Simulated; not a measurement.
All-electron atom: Db in [Rn] 5f14 6d3 7s2 (the NIST ground configuration). All-electron calculation, scalar-relativistic Kohn-Sham, LDA (Slater exchange, Perdew-Zunger correlation), spin-polarised, spherical densities, finite nucleus; open shells are filled with parallel spins first (spin-orbit coupling, left out, can overturn this in heavy ions); Fermi nuclear charge, rms radius 5.96 fm (estimated from 0.836 A^(1/3) + 0.57 fm). Program: a radial shooting solver on a logarithmic mesh with Libxc functionals.

Unscreened Slater integrals over Kohn-Sham orbitals (hartree). They are taken over the spin-up orbitals.

F0(6d,6d): 0.36445
F2(6d,6d): 0.18421
F4(6d,6d): 0.11955
F0(6d,7s): 0.31898
G2(6d,7s): 0.12989
F0(6d,5f): 0.47404
F2(6d,5f): 0.12504
F4(6d,5f): 0.060376
G1(6d,5f): 0.052797
G3(6d,5f): 0.042057
G5(6d,5f): 0.032374
F0(6d,6p): 0.44658
F2(6d,6p): 0.19573
G1(6d,6p): 0.20591
G3(6d,6p): 0.12769
F0(7s,7s): 0.29347
F0(7s,5f): 0.37626
G3(7s,5f): 0.016174
F0(7s,6p): 0.36154
G1(7s,6p): 0.038614
F0(5f,5f): 1.0069
F2(5f,5f): 0.50331
F4(5f,5f): 0.33101
F6(5f,5f): 0.24410
F0(5f,6p): 0.73862
F2(5f,6p): 0.30586
G2(5f,6p): 0.17446
G4(5f,6p): 0.13238
F0(6p,6p): 0.63509
F2(6p,6p): 0.34649

Derived for the open shells (J is the average intra-shell exchange parameter used in DFT+U). 6d: Racah B = F2/49 - 5 F4/441 = 0.002404 hartree, C = 35 F4/441 = 0.009488 hartree, C/B = 3.95, F4/F2 = 0.649, J = (F2 + F4)/14 = 0.02170 hartree.

The calculation behind this took 0.39 s (wall time) on one thread (processor not recorded).
